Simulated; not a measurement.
Harmonic frequencies (cm⁻¹) at PBE0-D4/def2-TZVP from the program: 144, 188, 203, 212, 369, 407, 461, 508, 629, 645, 695, 820, 900, 931, 939, 962, 1077, 1130, 1294, 1373, 1645, 2223, 2233, 2261, 3509, 3619, 3826.

Each molecule was computed in one conformer, which needn't be the lowest.

**Question.** Which molecule is it?
A. `NC(O)(F)[SiH3]`
B. `NC(O)[SiH2]F`
C. `OCN[SiH2]F`
D. `NCO[SiH2]F`

**Answer.** A.

Wall-clock times of runs on species here: PBE0-D4/def2-TZVP vibrational analysis (4 runs), 1.8 to 4.8 min each. They ran on 4 threads of Arm Neoverse V2 or Intel Xeon at 2.8 GHz (where recorded). Some shared hosts; development build.
